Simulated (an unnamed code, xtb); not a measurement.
Final energies of Si(Me)2(OMe)2, multiplicity 1 in kcal/mol relative to the start "trigonal monopyramidal, O at the apex", each level at its own relaxed geometry (xtb for GFN2-xTB, else the unnamed code in def2-SVP; the unnamed code runs restricted). A star marks a level that ends at another structure (bonds, symmetry or shape) than B3LYP (VWN5). An optimiser finds the nearest stationary point, so a lower structure may exist.

The structure taken as zero, at B3LYP (VWN5)/def2-SVP:

```xyz
19

C     -1.7566    -1.3295    -1.0894
O     -0.3987    -0.9638    -1.0180
Si     0.2237     0.3576    -0.1995
C     -0.6270     1.9477    -0.6998
C      2.0570     0.3376    -0.5751
O     -0.0762     0.2053     1.4407
C      0.4184    -0.8092     2.2825
H     -1.8357    -2.3159    -1.5755
H     -2.3487    -0.6107    -1.6878
H     -2.2238    -1.4033    -0.0893
H     -1.6937     1.9331    -0.4229
H     -0.5565     2.1108    -1.7879
H     -0.1663     2.8122    -0.1942
H      2.5085    -0.6310    -0.3056
H      2.5852     1.1297    -0.0191
H      2.2361     0.4976    -1.6509
H     -0.0609    -0.7180     3.2713
H      0.2026    -1.8210     1.8906
H      1.5125    -0.7292     2.4300
```
Charge 0, spin multiplicity 1.

```csv
start,ends at B3LYP (VWN5) as,GFN2-xTB,PBE,B3LYP (VWN5)
"trigonal monopyramidal, O at the apex","same bonds, tetrahedral (C2)",0.0,0.0,0.0
"square planar, trans C/O, C/O","same bonds, tetrahedral (C2); against the zero: nearly the same geometry",-0.8*,0.0,0.0
reference geometry (rough xTB geometry),"same bonds, tetrahedral (C1); against the zero: another conformation, C–O–Si–O torsions 52/175° against 63°",-0.8,1.7,[?]
```

Question: Estimate the withheld B3LYP (VWN5) energies.

Answer: 
- reference geometry (rough xTB geometry), B3LYP (VWN5): 1.6

* square planar, trans C/O, C/O, GFN2-xTB: same bonds, tetrahedral (C1); against B3LYP (VWN5): O–Si 1.62/1.64 against 1.67 Å; C–O–Si–O torsions 53/177° against 63°.
